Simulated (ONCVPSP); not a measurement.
astatine, ONCV: configuration errors across variants

* Element: At
* Generator: ONCVPSP 4.0.1
* Type: optimised norm-conserving Vanderbilt (ONCV)
* Functional: PW91
* Relativity: scalar-relativistic
* Frozen core: [Xe] 4f14 5d10
* Valence charge: 7
* Reference configuration: 6s2 6p5
* Partial waves: 6s: rc 1.85 bohr, ncon 3, nbas 7, qcut 3.3 1/bohr, 1 projector; 6p: rc 1.90 bohr, ncon 3, nbas 6, qcut 3.6 1/bohr, 2 projectors, debl 0.9 Ha; d scattering state at 0.19 Ha: rc 2.00 bohr, ncon 3, nbas 6, qcut 4 1/bohr, 2 projectors, debl 0.8 Ha
* Local potential: polynomial inside 1.80 bohr (lpopt 5, dvloc0 0 Ha)
* Core correction: Teter function, fcfact 2, rcfact 1.65

All-electron excitation energies from the reference (eV): (1) 6s2 6p4 10.542; (2) 6s2 6p3 29.317; (3) 6s2 6p2 57.032.

1 further variants failed, have other tests or too few solved ones, and are left out.

A true bound ghost makes a file unfit for plane-wave use even where its test errors are small: the radial tests pick states by their node count and pass the ghost by.

Errors AE − PS in meV (a dash: test not solved or not reliable):

| change | (1) | (2) | (3) | bound ghosts | GHOST(+) flags above zero |
| --- | --- | --- | --- | --- | --- |
| base | -30 | -152 | -430 | s, d | p |
| p: debl 0.4 | -30 | -152 | -430 | s, d | p |
| p: debl 0.55 | -30 | -152 | -430 | s, d | p |
| p: debl 1.05 | -30 | -152 | -433 | s, d | p |
| p: debl 1.55 | -30 | -151 | -430 | s, d | p |
| p: debl 2.4 | -29 | -151 | -430 | s, d | p |
| p: debl 4.7 | -29 | -149 | -427 | s, d | p |

(1) Give the same row for: p: debl 3.6.

Results:

(1) -29, -150, -427; bound ghosts: s, d; GHOST(+) flags above zero: p.

Timing: 8 timed runs behind this took 4.9 to 6.2 s of wall time each (median 5.5 s), on one thread (processor not recorded).
